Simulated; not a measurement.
Results of a calculation; reference values are marked as such.
Species: the astatine ion At49+. Configuration: [Kr].

Level of theory: Dirac Kohn-Sham, LB94 model potential, spin-unpolarised, spherical densities, finite nucleus; Fermi nuclear charge, rms radius 5.5391 fm (a radial shooting solver on a logarithmic mesh with Libxc functionals).

Energy parts (hartree):
part                   energy
kinetic            25346.2652
electron-nucleus  -50390.9052
Hartree             4159.5219
(The LB94 potential has no energy functional, so no total or exchange-correlation energy is given.)

Orbitals (lengths in bohr, moments of r in powers of bohr):
| orbital | occ. | eigenvalue (hartree) | <r^4> | <r> | <r^2> | small-component weight |
|---|---|---|---|---|---|---|
| 1s1/2 | 2 | -3621.288 | 2.942e-07 | 0.01527 | 0.0003246 | 1.06e-01 |
| 2s1/2 | 2 | -733.8765 | 0.00004117 | 0.06343 | 0.004829 | 2.47e-02 |
| 2p1/2 | 2 | -710.3440 | 0.00002398 | 0.05179 | 0.003372 | 2.49e-02 |
| 2p3/2 | 4 | -613.9692 | 0.00004037 | 0.06106 | 0.004540 | 2.16e-02 |
| 3s1/2 | 2 | -247.0816 | 0.001397 | 0.1631 | 0.03052 | 8.57e-03 |
| 3p1/2 | 2 | -236.4927 | 0.001191 | 0.1535 | 0.02752 | 8.53e-03 |
| 3p3/2 | 4 | -214.1367 | 0.001708 | 0.1694 | 0.03327 | 7.63e-03 |
| 3d3/2 | 4 | -197.0923 | 0.001082 | 0.1465 | 0.02505 | 7.50e-03 |
| 3d5/2 | 6 | -192.3256 | 0.001203 | 0.1512 | 0.02658 | 7.26e-03 |
| 4s1/2 | 2 | -116.5488 | 0.02047 | 0.3281 | 0.1213 | 3.76e-03 |
| 4p1/2 | 2 | -111.9280 | 0.01993 | 0.3232 | 0.1186 | 3.71e-03 |
| 4p3/2 | 4 | -104.5584 | 0.02609 | 0.3469 | 0.1364 | 3.40e-03 |

The highest occupied level is 4p3/2 at -2845.2 eV. Summed over all electrons, <r^2> = 1.569 bohr^2, which gives a Langevin (diamagnetic) susceptibility term of -1.24 x 10^-6 cm^3/mol. For comparison, the ionisation energy in NIST's Atomic Spectra Database is 2841 eV (theoretical). In exact Kohn-Sham theory the highest level is minus the ionisation energy, but local and semilocal functionals leave it too shallow, through self-interaction and a potential that decays too fast; potentials with the right tail come closer. The electron density at the nucleus is 3.511e+06 e/bohr^3.

The calculation behind this took 0.14 s (wall time) on one thread (processor not recorded).
